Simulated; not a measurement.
Reactions of CH$_{7}$BOSSi (`O[SiH2]CBS`).

Isolated molecules relaxed with PBE0-D4/def2-TZVP; ΔE leaves out vibrations. CCSD(T)/CBS adds triple-zeta CCSD(T) − MP2 to the extrapolated MP2 energy (def2 sets, frozen cores). This one scheme is used for every species. Each species was taken in one conformer, which may not be the lowest.

Order these by ΔE at CCSD(T)/CBS, lowest first. (Best estimate.)
A. `O[SiH2]CBS` + `N[SiH](O)F` → `O[SiH](F)NBS` + `C[SiH2]O`
B. `O[SiH2]CBS` + `S[SiH](Cl)Cl` → `O[SiH2]S[SiH](Cl)Cl` + `CBS`
C. `O[SiH2]CBS` + CH₃NH₂ → `CNBS` + `C[SiH2]O`
D. `O[SiH2]CBS` + H₂ → `CBS` + silanol
E. `O[SiH2]CBS` + `O[SiH2]F` → `O[SiH2]O[SiH2]F` + `CBS`

E (-1.19 eV), C (-1.09 eV), A (-0.92 eV), B (-0.70 eV), D (-0.03 eV).

Largest T1 diagnostic: 0.013, for `CBS`.

Wall-clock times of runs on species here: PBE0-D4/def2-TZVP vibrational analysis (11 runs), 0.15 s to 3 min each. They ran on 2 to 4 threads of various AMD EPYC and Arm Neoverse processors (where recorded). Some shared hosts; development build.
